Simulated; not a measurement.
Consider the isomerisation: `CBC(C)N` → `CBN(C)C`.

Isolated molecules relaxed with PBE0-D4/def2-TZVP; ΔE leaves out vibrations. CBS: MP2 limit from def2 TZ/QZ plus the TZ coupled-cluster correction, frozen cores. Functionals use def2-TZVPP. Each species was taken in one conformer, which may not be the lowest.

```csv
level,ΔE (kJ/mol)
r2SCAN-D4,-119.6
SCS-MP2/def2-TZVPP,-123.0
```

(1) What does CCSD(T)/CBS give? (An estimate is asked.)

Largest T1 diagnostic among the species: 0.012.

## Answers

(1) The program gave: -118.8 kJ/mol. The listed levels differ from it by -0.8, -4.2 kJ/mol.

In def2-TZVPP, CCSD(T) changes the Hartree–Fock value by −6.1 kJ/mol (the triples alone add −2.1 kJ/mol) and MP2 changes it by −6.5 kJ/mol.

CCSD(T)/CBS has its own doubt, a few kJ/mol and more with outer-core shells, so smaller differences from it don't rank the levels.

Wall-clock times of runs on species here: CCSD(T)/def2-TZVPP single point (2 runs), 10 s to 15 min each. They ran on 2 to 4 threads of Arm Neoverse V1 (where recorded), plus one NVIDIA H100 GPU for one of the runs. Some shared hosts and GPUs; development build.
